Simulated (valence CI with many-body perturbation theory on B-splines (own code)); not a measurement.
# Fm61+: magnetic and hyperfine properties of the levels

Calculated by relativistic CI+MBPT: three valence electrons over a frozen Dirac-Fock core [Kr], radial functions for each j: 7 s, 7 p, 8 d, 6 f, 4 g, 1 h, with the one-electron correlation potential Σ1 (screened to all orders), the two-electron term Σ2, the three-electron term Σ3, Breit, model QED; selected single and double excitations, second order for the rest, scaled by the run's own slope (own B-spline code, finite nucleus).

No measured spectrum was set against this ion. As an estimate, large intervals hold to a few tenths of a per cent, small ones and those within an open d or f shell to about a per cent. Excitations out of the core, of the other parity, are not computed and may begin above about 209 eV (a cautious bound); beyond it only levels of the ground parity were kept, without lifetimes.

A/g_I is the dipole constant over the nuclear g factor μ/I (μ in nuclear magnetons, uniformly magnetised nucleus), B/Q the quadrupole constant per barn. Both hold the static response of the core; the bare values leave it out. Large factors of s and p1/2 electrons are usually good to 5 to 10 %; those of open d and f shells near neutrality can be off by tens of per cent, and small factors of p3/2, d and f electrons come from cancelling terms and can be off by a factor of two or in sign, in half-filled shells by more. B is blank for J = 1/2, where it vanishes, and for nearly pure S terms. Energies count from the lowest level.

Levels are named by their leading jj configuration (3d3/2^4 stands for four electrons in 3d with j = 3/2), which in mixed levels can hold well under half, so a name can repeat and another be missing. Letters in brackets count levels of one name in rising energy.

```
                    Level  E (eV)      g  A/g_I (MHz)  A/g_I bare  B/Q (MHz/b)  B/Q bare
          (4d3/2^3) J=3/2    0.00  0.757        98100       96100       -73600    -71500
(4d3/2^2 4d5/2) J=5/2 [a]   85.17  1.060        53700       53900       -40200    -39300
    (4d3/2^2 4d5/2) J=3/2   88.37  1.150        42200       43100        -8790     -8470
    (4d3/2^2 4d5/2) J=9/2   91.38  1.021        61800       61800        75700     72800
    (4d3/2^2 4d5/2) J=7/2   91.72  1.028        60000       60000        32000     30700
    (4d3/2^2 4d5/2) J=1/2   91.77  1.769       -51200      -45700                       
(4d3/2^2 4d5/2) J=5/2 [b]  106.27  1.198        35600       36900       122000    118000
(4d3/2 4d5/2^2) J=7/2 [a]  175.50  1.140        40700       41500       -16200    -15900
    (4d3/2 4d5/2^2) J=9/2  178.82  1.127        44800       45500        15100     14100
(4d3/2 4d5/2^2) J=3/2 [a]  181.28  1.091        51900       52400       -65300    -63100
    (4d3/2 4d5/2^2) J=1/2  183.16  1.550       -27300      -23600                       
(4d3/2 4d5/2^2) J=5/2 [a]  183.23  1.336         8860       11000        71100     68600
   (4d3/2 4d5/2^2) J=11/2  184.43  1.081        51400       51800       139000    135000
(4d3/2 4d5/2^2) J=7/2 [b]  189.35  1.073        53800       54200        29300     28600
(4d3/2 4d5/2^2) J=5/2 [b]  189.65  1.068        56000       56300       -25200    -24300
(4d3/2 4d5/2^2) J=3/2 [b]  201.79  0.845        90500       89300        94500     91500
          (4d5/2^3) J=9/2  269.20  1.176        34700       35800         4380      4250
          (4d5/2^3) J=3/2  276.85  1.172        35100       36100         1490      1420
          (4d5/2^3) J=5/2  282.75  1.177        34800       35800         4040      3910
```

Run time: the calculation behind this took 40 s (wall time) on one thread of Intel Xeon at 2.3 GHz. The host was shared, so the time is rough.
